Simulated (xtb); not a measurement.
xtb input (GFN2-xTB):

```bash
xtb mol.xyz --gfn 2 --sp --chrg -1 --uhf 1
```
mol.xyz:
```
3

Pb    -0.00870056     0.01049205     0.68829151
Cl     0.88299914     1.00189484    -1.66475882
Cl    -0.84103175    -1.05250355    -1.65523550
```

Output:

```
-----------------------------------------------------------
     |                   =====================                   |
     |                           x T B                           |
     |                   =====================                   |
     |                         S. Grimme                         |
     |          Mulliken Center for Theoretical Chemistry        |
     |                    University of Bonn                     |
      -----------------------------------------------------------

   xtb is free software: you can redistribute it and/or modify it under
   the terms of the GNU Lesser General Public License as published by
   the Free Software Foundation, either version 3 of the License, or
   (at your option) any later version.

   xtb is distributed in the hope that it will be useful,
   but WITHOUT ANY WARRANTY; without even the implied warranty of
   MERCHANTABILITY or FITNESS FOR A PARTICULAR PURPOSE.  See the
   GNU Lesser General Public License for more details.

   Cite this work as:
   * C. Bannwarth, E. Caldeweyher, S. Ehlert, A. Hansen, P. Pracht,
     J. Seibert, S. Spicher, S. Grimme, WIREs Comput. Mol. Sci., 2020, 11,
     e01493. DOI: 10.1002/wcms.1493

   for GFN2-xTB:
   * C. Bannwarth, S. Ehlert and S. Grimme., J. Chem. Theory Comput., 2019,
     15, 1652-1671. DOI: 10.1021/acs.jctc.8b01176
   for GFN1-xTB:
   * S. Grimme, C. Bannwarth, P. Shushkov, J. Chem. Theory Comput., 2017,
     13, 1989-2009. DOI: 10.1021/acs.jctc.7b00118
   for GFN0-xTB:
   * P. Pracht, E. Caldeweyher, S. Ehlert, S. Grimme, ChemRxiv, 2019, preprint.
     DOI: 10.26434/chemrxiv.8326202.v1
   for GFN-FF:
   * S. Spicher and S. Grimme, Angew. Chem. Int. Ed., 2020, 59, 15665-15673.
     DOI: 10.1002/anie.202004239

   for ALPB and GBSA implicit solvation:
   * S. Ehlert, M. Stahn, S. Spicher, S. Grimme, J. Chem. Theory Comput.,
     2021, 17, 4250-4261. DOI: 10.1021/acs.jctc.1c00471

   for ddCOSMO and CPCM-X implicit solvation:
   * M. Stahn, S. Ehlert, S. Grimme, J. Phys. Chem. A,
     2023, XX, XXXX-XXXX. DOI: 10.1021/acs.jpca.3c04382

   for DFT-D4:
   * E. Caldeweyher, C. Bannwarth and S. Grimme, J. Chem. Phys., 2017,
     147, 034112. DOI: 10.1063/1.4993215
   * E. Caldeweyher, S. Ehlert, A. Hansen, H. Neugebauer, S. Spicher,
     C. Bannwarth and S. Grimme, J. Chem. Phys., 2019, 150, 154122.
     DOI: 10.1063/1.5090222
   * E. Caldeweyher, J.-M. Mewes, S. Ehlert and S. Grimme, Phys. Chem. Chem. Phys.
     2020, 22, 8499-8512. DOI: 10.1039/D0CP00502A

   for sTDA-xTB:
   * S. Grimme and C. Bannwarth, J. Chem. Phys., 2016, 145, 054103.
     DOI: 10.1063/1.4959605

   in the mass-spec context:
   * V. Asgeirsson, C. Bauer and S. Grimme, Chem. Sci., 2017, 8, 4879.
[...]
        14                          0.2748995               7.4804
        15                          0.2750638               7.4849
       ...                                ...                  ...
        22                          0.2922204               7.9517
      -------------------------------------------------------------
                  HL-Gap            0.0575877 Eh            1.5670 eV
             Fermi-level           -0.1079861 Eh           -2.9385 eV

 SCC (total)                   0 d,  0 h,  0 min,  0.002 sec
 SCC setup                      ...        0 min,  0.000 sec (  2.834%)
 Dispersion                     ...        0 min,  0.000 sec (  0.832%)
 classical contributions        ...        0 min,  0.000 sec (  0.482%)
 integral evaluation            ...        0 min,  0.000 sec ( 17.971%)
 iterations                     ...        0 min,  0.001 sec ( 52.785%)
 molecular gradient             ...        0 min,  0.000 sec ( 21.643%)
 printout                       ...        0 min,  0.000 sec (  3.076%)

         :::::::::::::::::::::::::::::::::::::::::::::::::::::
         ::                     SUMMARY                     ::
         :::::::::::::::::::::::::::::::::::::::::::::::::::::
         :: total energy             -11.663103026451 Eh    ::
         :: gradient norm              0.063190552386 Eh/a0 ::
         :: HOMO-LUMO gap              1.567040442609 eV    ::
         ::.................................................::
         :: SCC energy               -11.663203171312 Eh    ::
         :: -> isotropic ES            0.163081720623 Eh    ::
         :: -> anisotropic ES         -0.010954059612 Eh    ::
         :: -> anisotropic XC         -0.007423774952 Eh    ::
         :: -> dispersion             -0.002704621616 Eh    ::
         :: repulsion energy           0.000100144860 Eh    ::
         :: add. restraining           0.000000000000 Eh    ::
         :: total charge              -1.000000000000 e     ::
         :::::::::::::::::::::::::::::::::::::::::::::::::::::

           -------------------------------------------------
          |                Property Printout                |
           -------------------------------------------------

    * Orbital Energies and Occupations

         #    Occupation            Energy/Eh            Energy/eV
      -------------------------------------------------------------
         1        2.0000           -0.8323576             -22.6496
         2        2.0000           -0.8276416             -22.5213
         3        2.0000           -0.7274868             -19.7959
         4        2.0000           -0.2310513              -6.2872
         5        2.0000           -0.2187321              -5.9520
         6        2.0000           -0.2148414              -5.8461
         7        2.0000           -0.2128253              -5.7913
         8        2.0000           -0.1999090              -5.4398
         9        2.0000           -0.1693837              -4.6092
        10        1.0000           -0.1067162              -2.9039 (HOMO)
        11                         -0.0491285              -1.3369 (LUMO)
        12                          0.0474649               1.2916
        13                          0.2733190               7.4374
Note: The following floating-point exceptions are signalling: IEEE_UNDERFLOW_FLAG IEEE_DENORMAL
normal termination of xtb
        14                          0.2748995               7.4804
        15                          0.2750638               7.4849
        16                          0.2753598               7.4929
        17                          0.2774740               7.5505
        18                          0.2783489               7.5743
        19                          0.2785077               7.5786
        20                          0.2793630               7.6019
        21                          0.2844908               7.7414
        22                          0.2922204               7.9517
      -------------------------------------------------------------
                  HL-Gap            0.0575877 Eh            1.5670 eV
             Fermi-level           -0.1079861 Eh           -2.9385 eV

     #   Z          covCN         q      C6AA      α(0)
     1  82 Pb       1.532     0.282   449.621    44.669
     2  17 Cl       1.191    -0.641   121.055    16.833
     3  17 Cl       1.191    -0.641   121.055    16.833

 Mol. C6AA /au·bohr⁶  :       1837.284837
 Mol. C8AA /au·bohr⁸  :     164812.412328
 Mol. α(0) /au        :         78.334880

Wiberg/Mayer (AO) data.
largest (>0.10) Wiberg bond orders for each atom

 ---------------------------------------------------------------------------
     #   Z sym  total        # sym  WBO       # sym  WBO       # sym  WBO
 ---------------------------------------------------------------------------
     1  82 Pb   1.216 --     3 Cl   0.608     2 Cl   0.608
     2  17 Cl   0.623 --     1 Pb   0.608
     3  17 Cl   0.623 --     1 Pb   0.608
 ---------------------------------------------------------------------------

Topologies differ in total number of bonds
Writing topology from bond orders to xtbtopo.mol

molecular dipole:
                 x           y           z       tot (Debye)
 q only:       -0.055       0.067       4.388
   full:       -0.057       0.069       4.544      11.551
molecular quadrupole (traceless):
                xx          xy          yy          xz          yz          zz
 q only:        5.082      -6.077       2.938       0.258      -0.244      -8.020
  q+dip:        3.831      -9.032       0.645       0.243      -0.192      -4.476
   full:        2.633      -6.371       0.386       0.169      -0.132      -3.018

           -------------------------------------------------
          | TOTAL ENERGY              -11.663103026451 Eh   |
          | GRADIENT NORM               0.063190552386 Eh/α |
          | HOMO-LUMO GAP               1.567040442609 eV   |
           -------------------------------------------------

------------------------------------------------------------------------
------------------------------------------------------------------------
 total:
 SCF:
```
